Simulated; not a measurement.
Cu(acac)(CNMe) (C₇H₁₀CuNO₂). The state is a singlet with charge 0. Geometry r2SCAN-D4/def2-SVP, basis def2-TZVP.

Cartesian coordinates in Å:
```
Cu -0.597 -0.761 -0.026
O 0.667 -0.129 1.314
C 1.379 0.915 1.187
C 2.294 1.219 2.351
C 1.378 1.784 0.074
C 0.579 1.626 -1.079
C 0.692 2.640 -2.193
O -0.251 0.685 -1.284
H 2.896 2.125 2.203
H 1.688 1.327 3.265
H 2.961 0.358 2.518
H 2.047 2.647 0.108
H 1.397 3.452 -1.970
H -0.304 3.064 -2.397
H 1.008 2.127 -3.116
C -1.687 -2.173 -0.084
N -2.405 -3.109 -0.125
C -3.261 -4.221 -0.177
H -3.865 -4.203 -1.099
H -3.941 -4.220 0.689
H -2.675 -5.154 -0.159
```

```tsv
run	HOMO (eV)	LUMO (eV)
A	-5.14	-0.98
B	-4.66	-1.24
C	-4.48	-1.52
D	-4.63	-1.34
E	-5.81	-0.52
```

Task: The runs used B97M-V, PBE, PBE0, r2SCAN, r2SCANh. Estimate which is which.

Result: A r2SCANh (10 % exact exchange); B B97M-V (0 % exact exchange); C PBE (0 % exact exchange); D r2SCAN (0 % exact exchange); E PBE0 (25 % exact exchange). Exact exchange lowers occupied and raises empty levels; among semilocal functionals meta-GGAs tend to open the gap a little, and such runs are hard to tell apart. The gap grows from 2.96 eV (PBE) to 5.29 eV (PBE0).

Timing: 5 timed runs behind this (inputs of 21 atoms) needed 6.5 to 23 s of wall time each (median 13 s), on 4 threads of Intel Xeon at 2.6 GHz. Of these: r2SCAN-D4/def2-TZVP single point, 10 s; B97M-V/def2-TZVP single point, 23 s. Each time covers all that its run computed. The hosts were shared, and the program was a development build.
